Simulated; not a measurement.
The curium ion Cm3+, configuration [Rn] 5f7 (the NIST ground configuration).

Method: non-relativistic Kohn-Sham, PBE, spin-unpolarised, spherical densities, point nucleus; relativity is left out, which matters for an element this heavy; computed with a radial shooting solver on a logarithmic mesh with Libxc functionals.

Energy parts (hartree):
part                       energy
total                 -28395.5878
kinetic                28390.1494
electron-nucleus      -67277.3484
Hartree                10957.6171
exchange-correlation    -466.0058

Orbitals (lengths in bohr, moments of r in powers of bohr; <r^-3> diverges for s and p1/2; r(90%) holds 90 % of the orbital's charge):
| orbital | occ. | eigenvalue (hartree) | <1/r> | <r^-3> | <r^2> | r(90%) |
|---|---|---|---|---|---|---|
| 1s | 2 | -4034.041 | 95.44 | - | 0.0003312 | 0.0280 |
| 2s | 2 | -706.5134 | 22.67 | - | 0.005069 | 0.101 |
| 2p | 6 | -684.5934 | 22.72 | 32140 | 0.003718 | 0.0893 |
| 3s | 2 | -181.2124 | 8.962 | - | 0.03035 | 0.238 |
| 3p | 6 | -170.3904 | 8.930 | 7344 | 0.02762 | 0.230 |
| 3d | 10 | -150.1722 | 8.886 | 1343 | 0.02081 | 0.206 |
| 4s | 2 | -47.39794 | 4.094 | - | 0.1343 | 0.491 |
| 4p | 6 | -42.32527 | 4.020 | 1936 | 0.1342 | 0.495 |
| 4d | 10 | -32.84699 | 3.876 | 326.9 | 0.1317 | 0.499 |
| 4f | 14 | -19.65342 | 3.655 | 86.24 | 0.1208 | 0.495 |
| 5s | 2 | -11.08002 | 1.927 | - | 0.5544 | 0.991 |
| 5p | 6 | -9.06039 | 1.839 | 479.4 | 0.6004 | 1.04 |
| 5d | 10 | -5.49986 | 1.642 | 68.37 | 0.7340 | 1.17 |
| 5f | 7 | -1.38918 | 1.185 | 9.978 | 1.462 | 1.73 |
| 6s | 2 | -2.28823 | 0.8226 | - | 2.730 | 2.22 |
| 6p | 6 | -1.71597 | 0.7342 | 76.99 | 3.388 | 2.49 |

The highest occupied level is 5f at -37.801 eV. The electron density at the nucleus is 6.395e+05 e/bohr^3. For comparison, the ionisation energy in NIST's Atomic Spectra Database is 37.7 eV (semi-empirical). In exact Kohn-Sham theory the highest level is minus the ionisation energy, but local and semilocal functionals leave it too shallow, through self-interaction and a potential that decays too fast; potentials with the right tail come closer. Summed over all electrons, <r^2> = 52.63 bohr^2, which gives a Langevin (diamagnetic) susceptibility term of -41.7 x 10^-6 cm^3/mol. Virial ratio -V/T = 2.00019.

Beside tabulated values, note that spin-unpolarised runs miss the spin-polarisation part of the exchange energy of open shells.

Run time: the run behind this needed 0.13 s on one thread (processor not recorded).
